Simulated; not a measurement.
`[AlH2][CH2][SiH2][SeH]` + PH₃ → `P[SeH]` + `[AlH2][CH2][SiH3]` at 500 K and 1 bar (ligand exchange at the Se–Si bond).

Calculated with an electronic-structure code (gas phase, PBE0-D4/def2-TZVP geometries, no zero-point term in ΔE). CCSD(T)/CBS is the MP2 limit (def2-TZVPP, def2-QZVPP) plus CCSD(T) − MP2 in def2-TZVPP, frozen cores. This one scheme is used for every species. For Se outer-core shells are correlated without core-valence functions, which leaves a few kJ/mol of doubt a bond. Scalar relativity is left out up to krypton. Each species was taken in one conformer, which may not be the lowest. Close contacts that the SMILES don't draw, and that count in the energies: Se···Al 2.70 Å in `[AlH2][CH2][SiH2][SeH]`.

| species | CCSD(T)/CBS energy (Eh) | H − E (kJ/mol) | S (J/(mol·K)) |
| --- | --- | --- | --- |
| `[AlH2][CH2][SiH2][SeH]` | -2974.09716 | 224.9 | 433.0 |
| PH₃ | -342.72256 | 81.5 | 231.4 |
| `P[SeH]` | -2743.44381 | 93.6 | 313.2 |
| `[AlH2][CH2][SiH3]` | -573.34237 | 212.2 | 391.2 |

H − E and S are ideal-gas, rigid-rotor, harmonic terms from PBE0-D4/def2-TZVP, for one conformer and one mirror image of each species. 1 Eh = 2625.50 kJ/mol, R = 8.31446 J/(mol·K).

By hand: ΔE, ΔH, ΔS and ΔG.

ΔE = (-2743.44381) + (-573.34237) − (-2974.09716) − (-342.72256) = 0.03354 Eh = 88.1 kJ/mol. Δ(H − E) = 93.6 + 212.2 − 224.9 − 81.5 = -0.6, so ΔH = 87.5 kJ/mol. ΔS = 313.2 + 391.2 − 433.0 − 231.4 = 40.0 J/(mol·K). ΔG = 87.5 − 500 × (40.0)/1000 = 67.5 kJ/mol.

By hand: the equilibrium constant, and the temperature at which ΔG would vanish if ΔH and ΔS stayed fixed.

log₁₀ K = −ΔG/(RT ln 10) = -7.1. ΔG = 0 at ΔH/ΔS = 2188 K.

ΔH outweighs TΔS. A doubt of 5 kJ/mol in ΔE shifts log₁₀ K by 0.5 here. Other conformers and mirror images would add mixing entropy, several J/(mol·K) or more a flexible species. These are equilibria of isolated gas molecules and say nothing of rates. Largest T1 diagnostic: 0.013 (customary marks: 0.02 for closed shells, 0.045 for open ones).

Wall-clock times of runs on species here (4 to 11 atoms): PBE0-D4/def2-TZVPP single point (4 runs), 0.65 to 3.1 s each; PBE0-D4/def2-TZVP relaxation (4 runs), 2.5 to 33 s each; MP2/def2-QZVPP single point (3 runs), 8.5 to 21 s each; PBE0-D4/def2-TZVP vibrational analysis (4 runs), 8.5 s to 3.2 min each. They ran on 2 to 4 threads of various AMD EPYC and Intel Xeon processors (where recorded). Some hosts were shared, so the times are rough. The program was a development build.
